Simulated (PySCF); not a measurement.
## Electron correlation in At⁷⁵⁺ (astatine, charge +75)

Starting occupation: [Ne]. Calculation: PySCF 2.14, in an uncontracted even-tempered set (16 s from 65 bohr⁻², ratio 2.4; 13 p from 85 bohr⁻², ratio 2.4; 5 d from 290 bohr⁻², ratio 2.6; 4 f from 440 bohr⁻², ratio 2.6); X2C-1e with screened-nucleus spin-orbit coupling, Gaussian nucleus. Frozen: nothing; 10 electrons correlated; the 22 highest virtual spinors left out.

MP2 pair energies summed by pair of shells (mhartree):

```
       pair   energy  share (%)
2p1/2-2p3/2  -110.82       23.1
2p3/2-2p3/2  -102.16       21.3
1s1/2-1s1/2   -66.38       13.8
2p3/2-2s1/2   -54.53       11.4
2p1/2-2s1/2   -31.07        6.5
1s1/2-2p3/2   -29.02        6.0
2p1/2-2p1/2   -26.52        5.5
1s1/2-2p1/2   -23.52        4.9
1s1/2-2s1/2   -20.95        4.4
2s1/2-2s1/2   -15.00        3.1
```

Total MP2 correlation energy: -479.96 mhartree.

At this charge the one-electron X2C treatment keeps the bare 1/r₁₂, with no two-electron picture change or Breit term. That inflates the 1s pair energies well beyond their four-component values.
